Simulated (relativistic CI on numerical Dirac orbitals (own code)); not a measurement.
Ions with 74 electrons, Cm²²⁺ to Lr²⁹⁺

Method of calculation: Dirac-Coulomb-Breit CI, separate exchange-only KLI orbitals for each configuration, model QED (radiative potential, 1s self-energy scaled to tabulated hydrogen-like ionisation energies), unscaled Slater integrals (own radial code, finite nucleus).

Configurations in the expansion (outside the closed core [Kr] 4d10 4f14): 5s²5p⁶5d⁶, 5s²5p⁶5d⁴6s², 5s²5p⁶5d⁵6s, 5s²5p⁶5d⁵5f, 5s²5p⁴5d⁸, 5s5p⁶5d⁷, 5p⁶5d⁸. Levels of other configurations are missing.

Energies above each ion's lowest level, in cm⁻¹. Levels are followed by their leading LS label, which can pass from one level to another where the coupling changes.

```
  Ion  5s²5p⁶5d⁶ ³F4  5s²5p⁶5d⁶ ³P2  5s²5p⁶5d⁶ ³P0  5s²5p⁶5d⁶ ⁵D3  5s²5p⁶5d⁶ ⁵D4
Cm²²⁺            0.0        13004.9        43987.7        91615.2        97692.5
Bk²³⁺            0.0        13365.5        45638.3       100008.9       105888.2
Cf²⁴⁺              ?              ?              ?              ?              ?
Es²⁵⁺            0.0        14094.6        48886.0       118224.4       123738.8
Fm²⁶⁺            0.0        14462.8        50485.6       128076.0       133421.9
Md²⁷⁺            0.0        14833.1        52070.6       138443.6       143629.2
No²⁸⁺            0.0        15205.3        53642.0       149343.1       154376.2
Lr²⁹⁺            0.0        15579.2        55200.8       160791.4       165679.0
```

Problem. Fill in the row of Cf²⁴⁺.

Solution. 5s²5p⁶5d⁶ ³F4 0.0, 5s²5p⁶5d⁶ ³P2 13728.8, 5s²5p⁶5d⁶ ³P0 47270.7, 5s²5p⁶5d⁶ ⁵D3 108873.8, 5s²5p⁶5d⁶ ⁵D4 114565.8 (cm⁻¹).

The lowest level keeps the configuration 5s²5p⁶5d⁶ and J = 4 throughout.

Between Z = 100 and 103 the energy of 5s²5p⁶5d⁶ ³P2 follows a local power law Z^2.5. For orientation: electrostatic splittings inside a shell grow about linearly with the screened charge, excitations that change n as its square, and fine structure as its fourth power; written in Z itself the exponents are larger, since the screened charge grows faster in proportion.

Cost: 8 timed runs behind this needed 1 to 1.1 s of wall time each (median 1 s), on one thread (processor not recorded).
